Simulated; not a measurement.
Compare A (`CCBO[SiH3]`) with its isomer B (`B[SiH](C)CO`).

Program: an electronic-structure code. Geometries: PBE0-D4/def2-TZVP. ΔE: electronic, gas phase. CCSD(T)/CBS is the MP2 limit (def2-TZVPP, def2-QZVPP) plus CCSD(T) − MP2 in def2-TZVPP, frozen cores. Functionals use def2-TZVPP. Each species was taken in one conformer, which may not be the lowest.

A:

Z-matrix (Å, degrees):
```
C
C 1 1.525
H 1 1.093 2 111.3
H 1 1.092 2 112.0 3 -120.2
H 1 1.093 2 111.2 3 119.3
B 2 1.563 1 115.4 3 -64.9
H 2 1.102 1 109.3 3 177.0
H 2 1.096 1 111.5 3 61.8
O 6 1.356 2 120.1 1 154.8
H 6 1.209 2 121.6 1 -27.1
Si 9 1.652 6 132.1 2 177.6
H 11 1.483 9 108.3 6 -119.5
H 11 1.483 9 108.2 6 121.6
H 11 1.486 9 110.5 6 1.1
```

B:

```xyz
14

B    -1.405    0.988    1.006
Si   -0.065    0.537   -0.429
C    -0.715   -0.938   -1.401
C     1.604    0.085    0.353
O     1.442   -0.926    1.345
H    -1.234    0.737    2.167
H    -2.451    1.503    0.734
H     0.115    1.705   -1.346
H    -1.715   -0.753   -1.798
H    -0.049   -1.155   -2.239
H    -0.753   -1.823   -0.762
H     2.274   -0.336   -0.403
H     2.117    0.968    0.760
H     0.835   -0.592    2.011
```

**Question.** Which isomer does CCSD(T)/CBS put lower? Give the gap. (Estimate.)

**Answer.** The calculation gave: A, by 325.9 kJ/mol.

**Question.** Give E(B) − E(A) in kJ/mol with MP2/def2-TZVPP, BLYP-D4, PBE-D4, HF/def2-TZVPP, LDA (SPW92), ωB97M-V, CCSD(T)/def2-SVP. (Estimate.)

**Answer.** The program gave: MP2/def2-TZVPP 337.8, BLYP-D4 316.8, PBE-D4 301.4, HF/def2-TZVPP 353.2, LDA (SPW92) 317.3, ωB97M-V 326.0, CCSD(T)/def2-SVP 342.7. None reverses the order clearly.

**Question.** Does the order hold for the free energy at 298.15 K (harmonic terms from PBE0-D4)? (Best estimate.)

**Answer.** The calculation gave: Yes: G(B) − G(A) = +325.7 kJ/mol, for one conformer each. Modes under 60 cm⁻¹, often nearly free rotors, make the harmonic entropy too high.

Largest T1 diagnostic: 0.011.

Leaving LDA and LC-ωPBE aside and taking each functional with its dispersion term where it has one, the values, not all of them listed here, spread over 40.6 kJ/mol, from revPBE-D4 to BHLYP-D4. LDA lies +12.8 kJ/mol from PBE without D4. From PBE to PBE0 (25 % exact exchange), in def2-TZVPP and without D4, E(B) − E(A) moves by +9.7 kJ/mol.

Wall times of runs on species here (14 atoms): revPBE-D4/def2-TZVPP single point (2 runs), 1.9 to 2.6 s each; BLYP-D4/def2-TZVPP single point (2 runs), 2 to 2.8 s each; BHLYP-D4/def2-TZVPP single point (2 runs), 2.5 to 4 s each; B97M-V/def2-TZVPP single point (2 runs), 6.5 to 11 s each; PBE0-D4/def2-TZVP relaxation (2 runs), 37 to 74 s each; CCSD(T)/def2-TZVPP single point (2 runs), 2.8 to 5.4 min each. They ran on 4 threads of AMD EPYC 9B14 (where recorded). Some hosts were shared, so the times are rough. The program was a development build.
